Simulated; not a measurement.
Reactions of BBrClHS, SMILES `SB(Cl)Br`.

Isolated molecules relaxed with PBE0-D4/def2-TZVP; ΔE leaves out vibrations. CCSD(T)/CBS adds triple-zeta CCSD(T) − MP2 to the extrapolated MP2 energy (def2 sets, frozen cores). This one scheme is used for every species, atoms too. DFT in def2-TZVPP. Open shells (•) are unrestricted, without spin–orbit coupling. Spin–orbit coupling would lower the free atoms: a little for B, Cl, S; clearly for Br. For Br outer-core shells are correlated without core-valence functions, so the limit isn't a true one: a few kJ/mol of doubt a bond, and 10 to 20 or more in all where bonds break to atoms. Scalar relativity is left out up to krypton. One conformer a species, not always the lowest.

```tsv
reaction	CCSD(T)/CBS(def2) (kJ/mol)
`SB(Cl)Br` + H₂ → `SBCl` + HBr	47
`SB(Cl)Br` + `O[SiH3]` → `[SiH3]OB(Cl)Br` + H₂S	-64
`SB(Cl)Br` → `Cl[B]Br`• + `[SH]`•	452
`SB(Cl)Br` + `CC(C)O[SiH3]` → `CC(C)OB(S)Cl` + `[SiH3]Br`	?
`SB(Cl)Br` → `S[B]Cl`• + Br•	444
`SB(Cl)Br` → B• + Br• + Cl• + H• + S•	?
`SB(Cl)Br` + `[SiH3]O[SiH2][SiH3]` → `[SiH3]OB(S)Cl` + `[SiH3][SiH2]Br`	-48
`SB(Cl)Br` + `COc1cccc(C(=O)O)c1` → `COB(S)Cl` + `O=C(O)c1cccc(Br)c1`	-54
`SB(Cl)Br` + CH₃OH → `COB(S)Br` + HCl	-52
`SB(Cl)Br` + `SC1O[SiH2]1` → `SB(S)Cl` + `BrC1O[SiH2]1`	?
```

(1) Fill in the missing values. (Estimate.)

Largest T1 diagnostic: 0.016, for `S[B]Cl`•.

Answers

(1) The calculation gave: `SB(Cl)Br` + `CC(C)O[SiH3]` → `CC(C)OB(S)Cl` + `[SiH3]Br`: -65.7 kJ/mol; `SB(Cl)Br` → B• + Br• + Cl• + H• + S•: +1608.6 kJ/mol; `SB(Cl)Br` + `SC1O[SiH2]1` → `SB(S)Cl` + `BrC1O[SiH2]1`: +15.8 kJ/mol.

Wall-clock times of runs on species here (2 to 19 atoms): PBE0-D4/def2-TZVPP single point (25 runs), 0.05 to 6.5 s each on 2 to 5 threads, plus one NVIDIA H100 GPU for 3 of the runs; PBE0-D4/def2-TZVP vibrational analysis (22 runs), 0.15 s to 5.2 min each on 2 to 5 threads, plus one NVIDIA H100 GPU for one of the runs. They ran on various AMD EPYC and Arm Neoverse processors (where recorded). Some hosts and some GPUs were shared, and the program was a development build.
